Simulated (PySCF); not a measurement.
Choosing a molecule for a target property.

Each SMILES stands for a single optimised conformer of the isolated species, non-relativistic unless stated; the electronic structure was computed with PySCF and density fitting.

Dipoles, sizes and rotational constants follow the conformer. The torsions of the flexible species, by atom-mapped SMILES:
- `[CH2:1][CH2:2][CH2:3][C:4]#[C:5][C:6](=[O:7])[O:8][CH3:9]`: C1–C2–C3–C4 -179°, C5–C6–O8–C9 180°
- `[CH2:1][N:2]([CH2:3][CH3:4])[SiH2:5][SiH3:6]`: C1–N2–C3–C4 -80°, C1–N2–Si5–Si6 -41°
- `[CH2:1]=[CH:2][SiH:3][SiH2:4][PH2:5]`: C1–C2–Si3–Si4 159°, C2–Si3–Si4–P5 -171°, H–P5–Si4–Si3 -48°, H–P5–Si4–Si3 45°
- `[CH3:1][CH2:2][N:3]([CH3:4])[SiH2:5][SiH2:6]`: C1–C2–N3–C4 -76°, C2–N3–Si5–Si6 45°
- `[H]/[C:1]=[C:2]([F:3])/[CH:4]=[C:5](\[CH3:6])[CH2:7][F:8]`: C1–C2–C4–C5 0°, C4–C5–C7–F8 -1°
- `[H]/[C:1]=[C:2]1/[CH2:3][CH2:4][C@@:5]1([F:6])[CH2:7][F:8]`: C4–C5–C7–F8 47°

Question: Wanted: isotropic g value below 2.0028 (unrestricted B3LYP/pcH-1, mean-field spin–orbit) and smallest rotational constant above 1.1 GHz (GFN2-xTB), at GFN2-xTB geometries. Which candidate meets both?
A. `[CH2]CCC#CC(=O)OC` [radical]
B. `[H]/[C]=C1/CC[C@@]1(F)CF` [radical]
C. `CCN(C)[SiH2][SiH2]` [radical]
D. `[CH2]N(CC)[SiH2][SiH3]` [radical]
E. `[H]/[C]=C(F)/C=C(\C)CF` [radical]
F. `[SiH2](P)[SiH]C=C` [radical]

Answer: B. Computed values:
```
                           species  isotropic g value  smallest rotational constant
  [H]/[C]=C(F)/C=C(\C)CF [radical]            2.00174                     0.922 GHz
[H]/[C]=C1/CC[C@@]1(F)CF [radical]            2.00230                     1.778 GHz
       [CH2]CCC#CC(=O)OC [radical]            2.00262                     0.490 GHz
  [CH2]N(CC)[SiH2][SiH3] [radical]            2.00295                     0.994 GHz
       [SiH2](P)[SiH]C=C [radical]            2.00371                     0.776 GHz
      CCN(C)[SiH2][SiH2] [radical]            2.00419                     1.140 GHz
```

Cost: 6 timed runs behind this (inputs of 13 to 18 atoms) took 50 s to 1.7 min of wall time each (median 79 s), on one thread of various Arm Neoverse and Intel Xeon processors. The hosts were shared, so the times are rough.
